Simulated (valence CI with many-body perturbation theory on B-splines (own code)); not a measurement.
# Questions on Lv⁵¹⁺

Computed by valence CI with perturbative core correlation (CI+MBPT): five valence electrons over a frozen Dirac-Fock core [Kr] 4d10 4f14, radial functions for each j: 11 s, 11 p, 10 d, 8 f, 5 g, 2 h, with the one-electron correlation potential Σ1, the two-electron term Σ2, the three-electron term Σ3, Breit, model QED; selected CI, second order for the rest, scaled by the run's own slope (own B-spline code, finite nucleus).

The last digits are not significant, and no measured levels were compared; by estimate large intervals hold to a few tenths of a per cent, small ones and those within an open d or f shell to about a per cent. The list stops below the first excitations out of the core. The start configuration was taken from a lighter ion of the sequence.

Levels are named by their leading jj configuration (3d3/2^4 stands for four electrons in 3d with j = 3/2), which in mixed levels can hold well under half, so a name can repeat and another be missing.

Rates and lifetimes use the calculated energies. Strong lines usually hold to 10 to 20 %, long lifetimes can be off by a factor of two.

Question: What is the ground level?

Answer: (5s^2 5p1/2^2 5p3/2) J=3/2, composition 49 % 5s2 5p3 2P° + 28 % 5s2 5p3 2D° + 23 % 5s2 5p3 4S°, g = 1.335.

Question: What is the ionisation energy?

Answer: 2273.4 eV.

Question: How well does LS coupling describe the low levels?

Answer: Among the lowest 6 levels the leading LS term, summed over configurations, holds 64 % on average. For single configurations the figures are 64 % in LS and 100 % in jj coupling. Terms mix most in the J = 5/2 level at 245.45 eV, where the leading one holds 36 %.

Question: Where does the other parity begin?

Answer: At (5s^2 5p1/2^2 5d3/2) J=3/2, 183.45 eV.

Question: Among levels below 407.55 eV, which E1 lines absorb most strongly from the ground level?

Answer: to (5s^2 5p1/2^2 5d5/2) J=5/2 at 5.051 nm, f = 0.609; to (5s^2 5p1/2^2 5d3/2) J=3/2 at 6.758 nm, f = 0.0471.

Time and hardware: the run behind this took 99 s (wall time) on one thread of Arm Neoverse V1. The host was shared with other jobs.
